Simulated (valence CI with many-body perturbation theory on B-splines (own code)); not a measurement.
Values are calculated unless marked as measured or tabulated.
**Sensitivity of CI+MBPT for Sb³⁸⁺**

Level of theory: relativistic CI+MBPT: three valence electrons over a frozen Dirac-Fock core [Ne], a basis of 6 s, 6 p, 5 d, 3 f, 1 g functions for each j, with the one-electron correlation potential Σ1, the two-electron term Σ2, the three-electron term Σ3, Breit, model QED; selected CI, second order for the rest, scaled by the run's own slope (own B-spline code, finite nucleus).

No measured spectrum was set against this ion. As an estimate, large intervals hold to a few tenths of a per cent, small ones and those within an open d or f shell to about a per cent.

The reference run has the lowest level (3s^2 3p1/2) J=1/2 and an ionisation energy of 2654.98 eV. Its largest variational space holds 2878 state functions.

Levels are named by their leading jj configuration (3d3/2^4 stands for four electrons in 3d with j = 3/2), which in mixed levels can hold well under half, so a name can repeat and another be missing. Letters in brackets count levels of one name in rising energy.

Changed runs:
A. averaging of valence orbitals over low configurations on → off
B. lowest core n in screening and Σ2 1 → 3; orbitals per symmetry with explicit Σ2 and valence Breit (the others get mean screening factors) 5 → 1
C. core polarisation of operators on → off; scale of Σ1 1 → 0
D. cutoff of virtual states (hartree) 5202 → 280.17 (bad on purpose)

Excitation energies of the reference run in cm⁻¹, and shifts in cm⁻¹:

```csv
Level,Reference,A,C,D
(3s^2 3p3/2) J=3/2,509574,+0.4,-565,-144
(3s 3p1/2^2) J=1/2,745929,+5.7,+1704,+716
(3s 3p1/2 3p3/2) J=3/2 [a],1130920,+10,+1171,+557
(3s 3p1/2 3p3/2) J=5/2,1212790,+8.8,+1135,+540
(3s 3p1/2 3p3/2) J=3/2 [b],1329210,+13,+1121,+451
(3s 3p1/2 3p3/2) J=1/2,1396410,+2.9,+1190,+638
(3s 3p3/2^2) J=5/2,1641580,+28,+537,+21
(3s^2 3d3/2) J=3/2,1669980,+45,+997,-357
(3s^2 3d5/2) J=5/2,1835400,+32,+545,-215
(3s 3p3/2^2) J=1/2,1909710,-1.6,+596,+469
(3s 3p3/2^2) J=3/2,1948940,+3.5,+624,+454
(3p1/2^2 3p3/2) J=3/2,2098420,+20,+2811,+1124
Ionisation energy (eV),2654.98,-0.00042,-1.01,-0.25
```

Run B: It gave no result: the setting left no core shell for the response of the core. The program said: "need at least one array to concatenate".

Timing: 5 timed runs behind this (1 unconverged or failed) lasted 3.6 to 7.7 s of wall time each (median 6.9 s), on one thread of Arm Neoverse V2. The hosts were shared with other jobs.
